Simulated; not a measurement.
The input (input.yaml):

```yaml
crystal:
  periodic: [false, false, false]
  atoms:
    - { symbol: B, position_ang: [0.0, 0.0, 0.0] }
    - { symbol: Cl, position_ang: [0.0, 0.0, 2.11] }
    - { symbol: "N", position_ang: [1.3423, 0.0, -0.775] }
    - { symbol: H, position_ang: [1.8089, -0.9179, -1.0268] }
    - { symbol: H, position_ang: [1.7937, 0.9179, -1.0532] }
    - { symbol: F, position_ang: [-1.1431, 0.0, -0.66] }
    - { symbol: F, position_ang: [0.0, 0.0, 3.91] }
magnetization:
  spin_polarized: true
  initial_magnetization: 1
basis:
  gaussian: { orbitals: def2-SVP }
hamiltonian:
  xc: pbe
  dispersion: d4
relax:
  f_tol: 0.15
  max_steps: 25
  restrain:
    - { distance: [1, 6], at: 2.7, k: 30.0 }
    - { distance: [0, 1], at: 1.86, k: 30.0 }
```

Launched with:

```bash
$ dft run input.yaml --threads 2 --pin off --max-ram 3072MiB --backend cpu --events-out ev --progress --plain --runs-dir out
```

Hardware: 2 threads of Arm Neoverse V2, on a shared host.

Problem. Roughly how long does this run take, and how much memory?

Solution. 66 s, with a peak of 0.18 GiB, for 25 ionic steps.
